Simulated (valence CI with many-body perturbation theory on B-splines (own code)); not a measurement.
**Missing levels of Mt¹⁰⁴⁺**

Method: relativistic CI+MBPT: three valence electrons over a frozen Dirac-Fock core [He], a basis of 11 s, 11 p, 9 d, 7 f, 5 g, 2 h, 1 i functions for each j, with the one-electron correlation potential Σ1, the two-electron term Σ2, the three-electron term Σ3, Breit, model QED; selected CI, second order for the rest (own B-spline code, finite nucleus).

No measured spectrum was set against this ion. As an estimate, large intervals hold to a few tenths of a per cent, small ones and those within an open d or f shell to about a per cent.

```tsv
Level	E (eV)
(2s^2 2p1/2) J=1/2	0
(2s 2p1/2^2) J=1/2	514
(2s^2 2p3/2) J=3/2	9830
(2s 2p1/2 2p3/2) J=3/2 [a]	10168
(2s 2p1/2 2p3/2) J=5/2	10204
(2s 2p1/2 2p3/2) J=3/2 [b]	?
(2s 2p1/2 2p3/2) J=1/2	10355
(2p1/2^2 2p3/2) J=3/2	10866
(2s 2p3/2^2) J=5/2	20028
(2s 2p3/2^2) J=1/2	20225
(2s 2p3/2^2) J=3/2	20227
(2p1/2 2p3/2^2) J=3/2	20597
(2p1/2 2p3/2^2) J=5/2	?
(2p1/2 2p3/2^2) J=1/2	20722
(2s^2 3s) J=1/2	?
(2s^2 3p1/2) J=1/2	?
(2s 2p1/2 3s) J=1/2 [a]	?
(2s 2p1/2 3s) J=3/2	?
(2s 2p1/2 3s) J=1/2 [b]	29029
(2s 2p1/2 3p1/2) J=1/2 [a]	29045
```

Levels are named by their leading jj configuration (3d3/2^4 stands for four electrons in 3d with j = 3/2), which in mixed levels can hold well under half, so a name can repeat and another be missing. Letters in brackets count levels of one name in rising energy.

**Question.** The levels stand in rising order. What does the calculation give for the missing energies?

**Answer.** (2s 2p1/2 2p3/2) J=3/2 [b] 10349; (2p1/2 2p3/2^2) J=5/2 20610; (2s^2 3s) J=1/2 28604; (2s^2 3p1/2) J=1/2 28758; (2s 2p1/2 3s) J=1/2 [a] 28922; (2s 2p1/2 3s) J=3/2 28953.

The run behind this took 92 s of wall time on one thread of Intel Xeon Platinum 8488C (Sapphire Rapids). The host was shared with other jobs.
